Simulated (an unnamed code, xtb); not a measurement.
System: LuH, net charge 0, singlet state. SMILES: [LuH]

Atoms: Lu1, H2. Bonds: Lu1-H2.

Optimised bond lengths (Å) and angles (degrees) at several levels: GFN-FF with xtb; HF/def2-TZVP with the unnamed code; B3LYP-D3(BJ)/def2-TZVP with the unnamed code; PBE0/def2-TZVP with the unnamed code; wB97X-V/def2-TZVP with the unnamed code.

```tsv
coordinate	GFN-FF	HF/def2-TZVP	B3LYP-D3(BJ)/def2-TZVP	PBE0/def2-TZVP	wB97X-V/def2-TZVP
Lu1-H2	1.834	1.954	1.904	1.901	(withheld)
```

What belongs in the gaps?


- Lu1-H2, wB97X-V/def2-TZVP: 1.913
